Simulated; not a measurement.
`C[CH](O)[InH][SH]` and `C=NC(C)O` differ in one atom or group.

PBE0-D4/def2-TZVP geometries, multiplicity 1. Each molecule was computed in one conformer, which needn't be the lowest.

Elements past krypton have def2 core potentials.

```
                                        property  `C[CH](O)[InH][SH]`
             HOMO–LUMO gap (PBE/def2-TZVPP) / eV                 3.41
           HOMO–LUMO gap (B3LYP/def2-TZVPP) / eV                 4.82
size of the dipole moment (B3LYP/def2-TZVPP) / D                 2.86
              LUMO energy (PBE0/def2-TZVPP) / eV                -1.47
         HOMO–LUMO gap (ωB97M-V/def2-TZVPP) / eV                 8.84
              HOMO energy (PBE0/def2-TZVPP) / eV                -6.74
```

(1) Give the same properties after the change, and the shifts. (Estimate.)

Answers

(1) The program gave:
```tsv
property	`C=NC(C)O`	shift
HOMO–LUMO gap (PBE/def2-TZVPP) / eV	4.51	1.10
HOMO–LUMO gap (B3LYP/def2-TZVPP) / eV	6.63	1.81
size of the dipole moment (B3LYP/def2-TZVPP) / D	1.67	-1.19
LUMO energy (PBE0/def2-TZVPP) / eV	-0.58	0.89
HOMO–LUMO gap (ωB97M-V/def2-TZVPP) / eV	11.72	2.88
HOMO energy (PBE0/def2-TZVPP) / eV	-7.69	-0.95
```

With PBE0 the HOMO falls by 0.95 eV and the LUMO rises by 0.89 eV, so the gap widens by about 1.84 eV. PBE moves the HOMO by -0.67 eV and ωB97M-V by -1.22 eV. Dipoles are sizes alone; their direction can turn.

B3LYP here is the variant with VWN-RPA as its local correlation; programs differ in this.

Positive LUMOs are unbound, so they and the gaps depend on the basis.

Wall times of runs on species here (12 atoms): PBE0-D4/def2-TZVPP single point (2 runs), 2 to 2.2 s each on 2 to 4 threads, plus one NVIDIA H100 GPU for one of the runs; PBE0-D4/def2-TZVP relaxation (2 runs), 21 to 35 s each on 2 to 4 threads, plus one NVIDIA H100 GPU for one of the runs. They ran on AMD EPYC 7R13 or Arm Neoverse V2. The hosts and some GPUs were shared, and the program was a development build.
